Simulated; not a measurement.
Basis sets compared for trans-Ge(py)2F4 (C₁₀H₁₀F₄GeN₂). Charge 0, multiplicity 1. Geometry PBE-D4/def2-SVP. The program on 2 threads of AMD EPYC 7R13 on a shared host and a share (18 GiB) of an NVIDIA H100 80GB HBM3; times are rough, and most runs start from earlier orbitals.

Cartesian coordinates in Å:
```
Ge 0.0010 -0.0032 0.0073
N -1.0343 1.5709 0.8286
C -0.5492 2.8189 0.6954
C -1.2296 3.9146 1.2355
C -2.4329 3.6913 1.9223
C -2.9189 2.3808 2.0488
C -2.1855 1.3331 1.4833
H 0.3975 2.8990 0.1416
H -0.8173 4.9267 1.1161
H -2.9901 4.5355 2.3571
H -3.8575 2.1666 2.5796
H -2.4891 0.2772 1.5330
N 1.0356 -1.5752 -0.8188
C 0.7724 -1.9419 -2.0864
C 1.4588 -3.0039 -2.6833
C 2.4311 -3.6857 -1.9354
C 2.6878 -3.2855 -0.6150
C 1.9636 -2.2140 -0.0832
H -0.0037 -1.3518 -2.5952
H 1.2296 -3.2888 -3.7201
H 2.9873 -4.5253 -2.3802
H 3.4421 -3.7948 0.0017
H 2.0976 -1.8328 0.9397
F 1.5403 0.6583 0.6757
F -1.5382 -0.6645 -0.6621
F 0.2477 0.9509 -1.5043
F -0.2461 -0.9567 1.5183
```

Single mean-field runs in def2-TZVP are fitted with def2-universal-jkfit.

Binding counts from free atoms (Ge triplet, N quartet, C triplet, H doublet, F doublet) in the same basis, without a counterpoise term.

| level | functions | energy (Eh) | HOMO (eV) | LUMO (eV) | binding per atom (eV) | wall time |
| --- | --- | --- | --- | --- | --- | --- |
| PBE-D4/def2-SVP | 306 | -2970.9395 | -6.25 | -2.59 | 5.05 | 2 s |
| PBE0-D4/def2-SVP | 306 | -2971.0244 | -8.20 | -1.74 | 4.90 | 2.8 s |

**Question.** Estimate the rows for PBE-D4/def2-TZVP (with forces), PBE0-D4/def2-TZVP.

**Answer.** 
```csv
level,functions,energy (Eh),HOMO (eV),LUMO (eV),binding per atom (eV),wall time
PBE-D4/def2-TZVP (with forces),604,-2972.2320,-6.70,-2.69,4.97,3.2 s
PBE0-D4/def2-TZVP,604,-2972.3084,-8.20,-1.80,4.83,2.5 s
```
